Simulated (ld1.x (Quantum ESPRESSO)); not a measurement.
# Scattering properties, PAW potential for Yb (Z = 70)

Yb, PAW, made with ld1.x (Quantum ESPRESSO) 7.5 (BLYP, fully relativistic). Core [Kr] 4d10, reference 4f14 5s2 5p6 5d0 6s2 6p0. Waves: 5s (bound): rcut 2.05, rcutus 2.30 bohr; 6s (bound): rcut 2.05, rcutus 2.30 bohr; 5p (bound): rcut 2.35, rcutus 2.95 bohr; 6p (bound, empty): rcut 2.35, rcutus 2.95 bohr; 5d (bound, empty): rcut 2.50, rcutus 3.30 bohr; 5d channel at 1.45 Ry: rcut 2.50, rcutus 3.30 bohr; 4f (bound): rcut 0.70, rcutus 0.85 bohr; 4f channel at 0.85 Ry: rcut 0.70, rcutus 0.85 bohr. Local part: all-electron potential smoothed inside 3.42 bohr (lloc = -1). Core correction: Bessel-smoothed model core inside 0.85 bohr. Augmentation charge: BESSEL, radius 0.55 bohr.

Open shells are filled in proportion to 2j + 1 (rel_dist='average').

The phase is arctan(r·u′/u) with u = r·R(r), unwrapped; energies in Ry, scanned from -6 to 5 Ry. A pole is an energy at which the radial function vanishes at the test radius. The pseudo phase is shifted by a multiple of π to meet the all-electron one at the reference energy, and phase errors are pseudo minus all-electron; the curves can meet again beyond the range given. Levels narrower than the energy grid can be missing from the lists of poles.

**Question.** For each channel, where are the poles, and over which energies does the pseudopotential scatter like the atom?

**Answer.**

| channel | radius (bohr) | reference energy (Ry) | poles, all-electron | poles, pseudo | unbroken range about the reference energy with phases within 0.05 rad | phase error 1 Ry above the reference energy (rad) |
| --- | --- | --- | --- | --- | --- | --- |
| s | 3.70 | -0.28 | 0.63, 4.99 | 0.63, 4.91 | the whole range | +0.000 |
| p1/2 | 3.70 | -0.09 | -2.31, 1.34 | -2.31, 1.39 | below 2.4 | +0.006 |
| p3/2 | 3.70 | -0.07 | -1.85, 1.59 | -1.85, 1.55 | below 2.8 | -0.003 |
| d3/2 | 3.70 | -0.05 | 0.28, 3.18 | 0.29, 3.40 | below 4.0 | +0.004 |
| d5/2 | 3.70 | -0.04 | 0.33, 3.25 | 0.33, 3.48 | below 4.1 | +0.003 |
| f5/2 | 3.70 | -0.26 | -0.25, 2.28 | -0.25, 2.30 | below 3.3 | +0.000 |
| f7/2 | 3.70 | -0.16 | -0.15, 2.29 | -0.15, 2.31 | below 3.3 | +0.000 |

The ghost test of this file was not conclusive.

Phases in the p3/2 channel:

```json
{"E (Ry)": "-6.00", "all-electron": "1.457", "pseudo": "1.457"}
{"E (Ry)": "-5.48", "all-electron": "1.451", "pseudo": "1.451"}
{"E (Ry)": "-4.96", "all-electron": "1.445", "pseudo": "1.445"}
{"E (Ry)": "-4.44", "all-electron": "1.437", "pseudo": "1.437"}
{"E (Ry)": "-3.92", "all-electron": "1.427", "pseudo": "1.427"}
{"E (Ry)": "-3.40", "all-electron": "1.415", "pseudo": "1.415"}
{"E (Ry)": "-2.88", "all-electron": "1.398", "pseudo": "1.398"}
{"E (Ry)": "-2.36", "all-electron": "1.371", "pseudo": "1.371"}
{"E (Ry)": "-1.84", "all-electron": "-1.636", "pseudo": "-1.636"}
{"E (Ry)": "-1.32", "all-electron": "-1.812", "pseudo": "-1.812"}
{"E (Ry)": "-0.80", "all-electron": "-1.900", "pseudo": "-1.900"}
{"E (Ry)": "-0.28", "all-electron": "-2.127", "pseudo": "-2.127"}
{"E (Ry)": "0.24", "all-electron": "-3.397", "pseudo": "-3.398"}
{"E (Ry)": "0.76", "all-electron": "-4.449", "pseudo": "-4.452"}
{"E (Ry)": "1.28", "all-electron": "-4.652", "pseudo": "-4.656"}
{"E (Ry)": "1.80", "all-electron": "-4.747", "pseudo": "-4.754"}
{"E (Ry)": "2.32", "all-electron": "-4.825", "pseudo": "-4.842"}
{"E (Ry)": "2.84", "all-electron": "-4.937", "pseudo": "-4.995"}
{"E (Ry)": "3.36", "all-electron": "-5.276", "pseudo": "-5.806"}
{"E (Ry)": "3.88", "all-electron": "-7.066", "pseudo": "-7.474"}
{"E (Ry)": "4.40", "all-electron": "-7.611", "pseudo": "-7.704"}
{"E (Ry)": "4.92", "all-electron": "-7.736", "pseudo": "-7.785"}
```

Timing: the calculation behind this took 4.7 s of wall time on one thread (processor not recorded).
